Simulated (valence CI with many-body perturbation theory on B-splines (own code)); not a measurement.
E1 transitions of No96+

Calculated by configuration interaction combined with many-body perturbation theory (CI+MBPT): four valence electrons over a frozen Dirac-Fock core [He], radial functions for each j: 11 s, 11 p, 10 d, 8 f, 5 g, 2 h, with the one-electron correlation potential Σ1, the two-electron term Σ2, the three-electron term Σ3, Breit, model QED; selected CI, second order for the rest, scaled by the run's own slope (own B-spline code, finite nucleus).

The last digits are not significant, and no measured levels were compared; by estimate large intervals hold to a few tenths of a per cent, small ones and those within an open d or f shell to about a per cent. Among the levels kept, up to 1000 cm⁻¹ of a level comes from second order outside the variational space, and about a tenth of that is noise between levels of different J, which matters for small intervals.

Lines 151 to 200 of 576 in falling wavelength, among levels below 2555.5 Ry, chosen from the strongest by gf and those to the six lowest levels. Wavelengths and rates use the calculated energies. Electric multipoles are in the length gauge with retardation, E1 and E2 with the static RPA response of the core. Weak lines are less certain than strong ones. Lines between different terms over intervals too small for the method are left out, as are lines whose strength nearly cancels. The highest levels of a list are the least certain.

Levels are named by their leading jj configuration (3d3/2^4 stands for four electrons in 3d with j = 3/2), which in mixed levels can hold well under half, so a name can repeat and another be missing. Letters in brackets count levels of one name in rising energy.

```
λ vac (Å)                           Upper                           Lower   A (s⁻¹)  S (a.u.) with core polarisation  S without
    5.702  (2s 2p1/2 2p3/2 3p3/2) J=1 [a]     (2s 2p1/2 2p3/2 3s) J=2 [a]  8.59e+12                         2.36e-03   2.36e-03
    5.700          (2s^2 2p1/2 3p3/2) J=1             (2s^2 2p1/2 3s) J=1  1.63e+13                         4.47e-03   4.47e-03
    5.699  (2s 2p1/2 2p3/2 3p3/2) J=2 [b]     (2s 2p1/2 2p3/2 3s) J=1 [a]  3.32e+12                         1.52e-03   1.52e-03
    5.693          (2s^2 2p1/2 3p3/2) J=1             (2s^2 2p1/2 3s) J=0  3.23e+13                         8.83e-03   8.83e-03
    5.682  (2s 2p1/2 2p3/2 3p3/2) J=2 [d]     (2s 2p1/2 2p3/2 3s) J=1 [b]  2.46e+13                         1.11e-02   1.11e-02
    5.680  (2s 2p1/2 2p3/2 3d3/2) J=2 [b]  (2s 2p1/2 2p3/2 3p1/2) J=2 [a]  3.10e+12                         1.40e-03   1.40e-03
    5.677  (2s 2p1/2 2p3/2 3p3/2) J=0 [b]     (2s 2p1/2 2p3/2 3s) J=1 [b]  3.79e+13                         3.43e-03   3.43e-03
    5.675       (2p1/2^2 2p3/2 3p3/2) J=2          (2p1/2^2 2p3/2 3s) J=2  2.16e+13                         9.74e-03   9.74e-03
    5.675  (2s 2p1/2 2p3/2 3p3/2) J=2 [b]         (2s 2p1/2 2p3/2 3s) J=3  9.25e+12                         4.17e-03   4.17e-03
    5.667  (2s 2p1/2 2p3/2 3p3/2) J=1 [c]         (2s 2p1/2 2p3/2 3s) J=0  2.58e+13                         6.94e-03   6.94e-03
    5.663          (2s^2 2p3/2 3p3/2) J=2             (2s^2 2p3/2 3s) J=1  2.46e+13                         1.10e-02   1.10e-02
    5.662          (2s 2p1/2^2 3p3/2) J=1             (2s 2p1/2^2 3s) J=1  1.67e+13                         4.47e-03   4.47e-03
    5.644  (2s 2p1/2 2p3/2 3p3/2) J=2 [a]     (2s 2p1/2 2p3/2 3s) J=2 [a]  1.69e+13                         7.50e-03   7.51e-03
    5.643  (2s 2p1/2 2p3/2 3p3/2) J=1 [d]     (2s 2p1/2 2p3/2 3s) J=1 [b]  3.27e+13                         8.71e-03   8.71e-03
    5.640  (2s 2p1/2 2p3/2 3d3/2) J=1 [b]  (2s 2p1/2 2p3/2 3p1/2) J=2 [a]  7.03e+12                         1.87e-03   1.87e-03
    5.632  (2s 2p1/2 2p3/2 3p3/2) J=3 [b]         (2s 2p1/2 2p3/2 3s) J=3  2.70e+13                         1.66e-02   1.66e-02
    5.625          (2s^2 2p3/2 3p3/2) J=2             (2s^2 2p3/2 3s) J=2  2.45e+13                         1.08e-02   1.08e-02
    5.621  (2s 2p1/2 2p3/2 3d5/2) J=3 [c]          (2p1/2^2 2p3/2 3s) J=2  2.17e+12                         1.33e-03   1.33e-03
    5.600          (2s^2 2p3/2 3d5/2) J=2     (2s 2p1/2 2p3/2 3s) J=1 [b]  2.97e+12                         1.29e-03   1.29e-03
    5.586       (2p1/2^2 2p3/2 3p3/2) J=0          (2p1/2^2 2p3/2 3s) J=1  4.86e+13                         4.18e-03   4.18e-03
    5.576  (2s 2p1/2 2p3/2 3p3/2) J=2 [b]     (2s 2p1/2 2p3/2 3s) J=2 [a]  8.36e+12                         3.58e-03   3.58e-03
    5.551          (2s^2 2p3/2 3p3/2) J=0             (2s^2 2p3/2 3s) J=1  5.26e+13                         4.44e-03   4.44e-03
    5.512  (2s 2p1/2 2p3/2 3p3/2) J=3 [c]     (2s 2p1/2 2p3/2 3s) J=2 [b]  5.85e+12                         3.39e-03   3.39e-03
    5.413  (2s 2p1/2 2p3/2 3p3/2) J=2 [c]     (2s 2p1/2 2p3/2 3s) J=1 [a]  3.09e+12                         1.21e-03   1.21e-03
    5.412  (2s 2p1/2 2p3/2 3p3/2) J=1 [d]     (2s 2p1/2 2p3/2 3s) J=2 [b]  7.59e+12                         1.78e-03   1.78e-03
    4.788          (2s^2 2p1/2 5p1/2) J=1          (2s^2 2p1/2 4d3/2) J=1  1.01e+13                         1.63e-03   1.63e-03
    4.767          (2s^2 2p1/2 5p1/2) J=1          (2s^2 2p1/2 4d3/2) J=2  4.88e+13                         7.82e-03   7.82e-03
    4.765          (2s^2 2p1/2 5p1/2) J=0          (2s^2 2p1/2 4d3/2) J=1  5.77e+13                         3.08e-03   3.08e-03
    4.751             (2s^2 2p1/2 5s) J=1          (2s^2 2p1/2 4p3/2) J=2  9.24e+13                         1.47e-02   1.47e-02
    4.751             (2s^2 2p1/2 5s) J=0          (2s^2 2p1/2 4p3/2) J=1  1.11e+14                         5.86e-03   5.86e-03
    4.749             (2s^2 2p1/2 5s) J=1          (2s^2 2p1/2 4p3/2) J=1  1.84e+13                         2.91e-03   2.91e-03
    3.596             (2s^2 2p1/2 5s) J=1          (2s^2 2p1/2 4p1/2) J=1  1.86e+13                         1.28e-03   1.28e-03
    3.510          (2s^2 2p1/2 5p1/2) J=1             (2s^2 2p1/2 4s) J=1  5.92e+13                         3.79e-03   3.79e-03
    3.507          (2s^2 2p1/2 5p1/2) J=1             (2s^2 2p1/2 4s) J=0  2.98e+13                         1.90e-03   1.90e-03
    3.497          (2s^2 2p1/2 5p1/2) J=0             (2s^2 2p1/2 4s) J=1  8.70e+13                         1.84e-03   1.84e-03
    2.182          (2s 2p1/2^2 4p1/2) J=1          (2s 2p1/2^2 3d3/2) J=2  1.04e+14                         1.60e-03   1.60e-03
    2.181          (2s 2p1/2^2 4p1/2) J=0          (2s 2p1/2^2 3d3/2) J=1  1.27e+14                         6.51e-04   6.51e-04
    2.179          (2s^2 2p1/2 4p1/2) J=0          (2s^2 2p1/2 3d3/2) J=1  1.24e+14                         6.32e-04   6.32e-04
    2.179          (2s^2 2p1/2 4p1/2) J=1          (2s^2 2p1/2 3d3/2) J=2  1.06e+14                         1.63e-03   1.63e-03
    2.171             (2s 2p1/2^2 4s) J=1          (2s 2p1/2^2 3p3/2) J=1  5.73e+13                         8.68e-04   8.68e-04
    2.165             (2s 2p1/2^2 4s) J=1          (2s 2p1/2^2 3p3/2) J=2  2.72e+14                         4.08e-03   4.08e-03
    2.165             (2s^2 2p1/2 4s) J=0          (2s^2 2p1/2 3p3/2) J=1  3.46e+14                         1.73e-03   1.73e-03
    2.164             (2s^2 2p1/2 4s) J=1          (2s^2 2p1/2 3p3/2) J=1  5.70e+13                         8.57e-04   8.56e-04
    2.164             (2s 2p1/2^2 4s) J=0          (2s 2p1/2^2 3p3/2) J=1  3.45e+14                         1.73e-03   1.73e-03
    2.164             (2s^2 2p1/2 4s) J=1          (2s^2 2p1/2 3p3/2) J=2  2.88e+14                         4.32e-03   4.32e-03
    2.049          (2s 2p1/2^2 4p3/2) J=1          (2s 2p1/2^2 3d5/2) J=2  5.13e+13                         6.53e-04   6.53e-04
    2.045          (2s^2 2p1/2 4p3/2) J=1          (2s^2 2p1/2 3d5/2) J=2  5.03e+13                         6.37e-04   6.37e-04
    2.044          (2s^2 2p1/2 4p3/2) J=2          (2s^2 2p1/2 3d5/2) J=3  4.76e+13                         1.00e-03   1.00e-03
    2.042          (2s 2p1/2^2 4p3/2) J=2          (2s 2p1/2^2 3d5/2) J=3  4.58e+13                         9.63e-04   9.63e-04
    2.010              (2s^2 2p3/2^2) J=2          (2s 2p1/2^2 2p3/2) J=1  1.33e+12                         2.66e-05   2.67e-05
```

The calculation behind this needed 1.7 min of wall time on one thread of Arm Neoverse V1. The host was shared with other jobs, which can slow a run.
